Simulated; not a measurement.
Results of a calculation; reference values are marked as such.
Q: Isoelectronic series with 6 electrons, all held in the configuration [He] 2s2 2p2, which need not be the ground one along the series. Level of theory: scalar-relativistic Kohn-Sham, r2SCAN, spin-polarised, spherical densities, finite nucleus; open shells are filled with parallel spins first (spin-orbit coupling, left out, can overturn this in heavy ions); meta-GGA in the generalised Kohn-Sham scheme; Fermi nuclear charge, rms radius of each element as measured or else 0.836 A^(1/3) + 0.57 fm (a radial shooting solver on a logarithmic mesh with Libxc functionals). Total energies (hartree) and mean radii <r> (bohr) (* marks an orbital that is empty in some or all of the ions):

| ion | E (hartree) | 2p down* | 2p up | 2s down | 2s up |
|---|---|---|---|---|---|
| C | -37.83398 | 1.894 | 1.727 | 1.625 | 1.551 |
| Si8+ | -252.16573 | 0.4560 | 0.4458 | 0.5088 | 0.5007 |
| Ti16+ | -661.41125 | 0.2621 | 0.2587 | 0.3010 | 0.2981 |
| Zn24+ | -1269.80867 | 0.1835 | 0.1819 | 0.2126 | 0.2112 |
| Sr32+ | -2083.93455 | 0.1408 | 0.1398 | 0.1635 | 0.1626 |
| Pd40+ | -3113.00277 | 0.1138 | 0.1132 | 0.1319 | 0.1314 |
| Xe48+ | -4369.40687 | 0.09519 | 0.09476 | 0.1098 | 0.1094 |
| Sm56+ | -5869.5095 | 0.08151 | 0.08119 | 0.09336 | 0.09309 |
| Yb64+ | -7634.8838 | 0.07100 | 0.07076 | 0.08052 | 0.08032 |
| Pt72+ | -9694.1966 | 0.06265 | 0.06246 | 0.07013 | 0.06998 |
| Rn80+ | -12085.5583 | 0.05583 | 0.05569 | 0.06146 | 0.06135 |
| Pu88+ | -14861.7191 | 0.05014 | 0.05003 | 0.05405 | 0.05396 |
| No96+ | -18098.5022 | 0.04531 | 0.04522 | 0.04753 | 0.04747 |
| Ds104+ | -21901.5870 | 0.04115 | 0.04108 | 0.04169 | 0.04164 |

Estimate the row of Og112+.

A: E (hartree) -26436.2819; 2p down* 0.03750; 2p up 0.03745; 2s down 0.03632; 2s up 0.03630.

Timing: 15 timed runs behind this took 0.06 to 0.09 s of wall time each (median 0.06 s), on one thread (processor not recorded).
